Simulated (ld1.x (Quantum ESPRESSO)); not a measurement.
## Be ultrasoft: all-electron and pseudo phase curves

Be, ultrasoft, made with ld1.x (Quantum ESPRESSO) 7.5 (LDA (PZ), non-relativistic). Core [He], reference 2s1 2p1. Waves: 2s (bound): rcut 2.25, rcutus 2.45 bohr; 2s channel at 0.95 Ry: rcut 2.25, rcutus 2.45 bohr; 2p (bound): rcut 3.70, rcutus 4.40 bohr; 2p channel at 0.35 Ry: rcut 3.70, rcutus 4.40 bohr. Local part: all-electron potential smoothed inside 1.85 bohr (lloc = -1). Core correction: a·sin(br)/r model core, default radius (core density twice the valence density). Augmentation charge: PSQ, radius 2.15 bohr.

The phase is arctan(r·u′/u) with u = r·R(r), unwrapped; energies in Ry, scanned from -2 to 5 Ry. A pole is an energy at which the radial function vanishes at the test radius. The pseudo phase is shifted by a multiple of π to meet the all-electron one at the reference energy, and phase errors are pseudo minus all-electron; the curves can meet again beyond the range given. Levels narrower than the energy grid can be missing from the lists of poles.

```csv
channel,radius (bohr),reference energy (Ry),"poles, all-electron","poles, pseudo",unbroken range about the reference energy with phases within 0.05 rad,phase error 1 Ry above the reference energy (rad)
s,4.75,-0.45,"-0.38, 1.25, 3.89","-0.38, 1.25, 3.81",below 2.4,-0.000
p,4.75,-0.19,"-0.07, 1.31, 3.65",0.21,-0.2 to -0.1,+2.304
```

The ghost test of this file was not conclusive. Its overlap operator is not positive definite in a basis up to 400 Ry (lowest eigenvalue p -6.63), so the file is unfit for use: the generalised eigenproblem breaks down once the basis is large enough, and its test numbers describe a broken file.

Phases in the p channel:

```
E (Ry)  all-electron  pseudo
 -2.00         1.416   1.427
 -1.52         1.391   1.409
 -1.04         1.346   1.380
 -0.56         1.220   1.306
 -0.08        -1.557  -1.440
  0.40        -2.345  -2.080
  0.88        -4.504  -2.162
  1.36        -4.726  -2.867
  1.84        -4.875  -4.043
  2.32        -5.867  -4.409
  2.80        -7.664  -4.539
  3.28        -7.803  -4.604
  3.76        -7.868  -4.643
  4.24        -7.929  -4.671
  4.72        -8.055  -4.692
```

Time and hardware: the calculation behind this took 0.6 s on one thread (processor not recorded).
